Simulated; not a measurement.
Someone proposes this structure and relaxes it. [disilazane]+ (intended: bonds 1 H–N, 6 H–Si, 2 N–Si), all coordinates scaled by 1.25.

```xyz
10

Si     1.8820    -0.3417     0.4531
N      0.0891    -0.1275    -0.7393
Si    -1.9034     0.4698    -0.1434
H      3.2499    -0.5232    -0.7474
H      2.0351     1.1724     1.4613
H      1.8118    -1.8127     1.5490
H      0.1257    -0.7576    -1.8288
H     -2.7539    -0.8340     0.8294
H     -2.8096     0.7758    -1.7024
H     -1.7268     1.9789     0.8684
```
Charge +1, spin multiplicity 2.

The numbers are results of PBE0/def2-TZVP, unrestricted, not measurements.

After 16 energy evaluations the energy has fallen by 153.1 kcal/mol and the intended bonds are there. Against the start: Newly counted as bonds: Si1–H4 (1.83 → 1.48 Å), Si1–H5 (1.83 → 1.47 Å), Si1–H6 (1.84 → 1.48 Å), N2–H7 (1.26 → 1.02 Å), Si3–H8 (1.84 → 1.48 Å), Si3–H9 (1.83 → 1.48 Å), Si3–H10 (1.83 → 1.47 Å). The end point (C2v): probably a shallow saddle point (50i cm⁻¹; another run reaches a lower structure with the same bonds). The lowest imaginary mode moves mainly H4, H9, H8, H6, H5. The symmetry of the start probably held the run here.
Followed downhill from there, the structure relaxes by a further 0.06 kcal/mol and now the bonds are those of the previous point (now against before: another conformation, H–Si–N–Si torsions 16/103/140° against 0/121/122°). The end point (C2): minimum.

Final geometry:
Bond lengths (Å): Si1–N2 1.815, Si1–H4 1.488, Si1–H5 1.473, Si1–H6 1.477, N2–Si3 1.815, N2–H7 1.023, Si3–H8 1.488, Si3–H9 1.477, Si3–H10 1.473; angles (°): N2–Si1–H4 100.5, N2–Si1–H5 105.3, N2–Si1–H6 105.1, H4–Si1–H5 114.1, H4–Si1–H6 113.1, H5–Si1–H6 116.6, Si1–N2–Si3 129.6, Si1–N2–H7 115.2, Si3–N2–H7 115.2, N2–Si3–H8 100.5, N2–Si3–H9 105.1, N2–Si3–H10 105.3, H8–Si3–H9 113.1, H8–Si3–H10 114.1, H9–Si3–H10 116.6.

Another start of this set ends 15.8 kcal/mol lower at this level (bonds 3 H–N, 4 H–Si, 1 N–Si, 1 Si–Si; C1). At the end point <S²> = 0.76. Bonds are judged by distance (1.2 times the sum of covalent radii, 1.32 for bridging hydrogen, 1.5 where pieces are held stiffly; atoms across a flat four-ring of two O, N, S or halogen bridges, and doubly bridged s-block atoms, are not joined).
